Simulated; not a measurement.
Program: an electronic-structure code.

Input file:

```yaml
crystal:
  periodic: [false, false, false]
  atoms:
    - { symbol: "N", position_ang: [-1.151631, 2.073903, -0.110194] }
    - { symbol: Al, position_ang: [-0.794436, 0.435198, 0.530447] }
    - { symbol: "N", position_ang: [0.549246, -0.500918, -0.238848] }
    - { symbol: P, position_ang: [1.021979, -2.146665, 0.302951] }
    - { symbol: H, position_ang: [-1.886143, 2.663896, 0.258928] }
    - { symbol: H, position_ang: [-0.662741, 2.528684, -0.870268] }
    - { symbol: H, position_ang: [-1.637346, -0.166864, 1.733809] }
    - { symbol: H, position_ang: [1.086076, -0.120495, -1.012364] }
    - { symbol: H, position_ang: [1.088796, -2.83395, -0.98224] }
    - { symbol: H, position_ang: [2.469401, -1.984088, 0.390779] }
basis:
  gaussian: { orbitals: "6-31G" }
hamiltonian:
  xc: b3lyp
  dispersion: d4
neb:
  order_check: false
  images: 1
  f_tol: 0.05
  max_iterations: 8
  climbing: true
  final_atoms:
    - { symbol: "N", position_ang: [-1.16326032, 2.00136588, -0.05382572] }
    - { symbol: Al, position_ang: [-0.57264159, 0.35812404, 0.3590157] }
    - { symbol: "N", position_ang: [0.79603225, -0.3603342, -0.5770052] }
    - { symbol: P, position_ang: [1.57206362, -1.97509191, -0.36833769] }
    - { symbol: H, position_ang: [-1.92555118, 2.45437122, 0.43383176] }
    - { symbol: H, position_ang: [-0.79195993, 2.59167588, -0.78679715] }
    - { symbol: H, position_ang: [-1.23875903, -0.47677575, 1.53795144] }
    - { symbol: H, position_ang: [1.24442811, 0.13947907, -1.33636579] }
    - { symbol: H, position_ang: [1.7782742, -1.97115241, 1.07334202] }
  initial_path: idpp
```

Launched with:

```bash
$ dft run input.yaml --threads 1 --pin off --max-ram 2048MiB --backend cpu --events-out ev --progress --plain --runs-dir out
```

Problem. What does the program answer?

Solution. The input was rejected before any iteration.

```
Error: invalid value for `neb.final_atoms`: lists 9 atoms but crystal.atoms has 10 — the final endpoint must contain the same atoms in the same order
```

The B3LYP-D4/6-31G path search behind this (10 atoms in its input) lasted 0.02 s of wall time on one thread of Arm Neoverse V2. The host was shared with other jobs. The program was a development build.
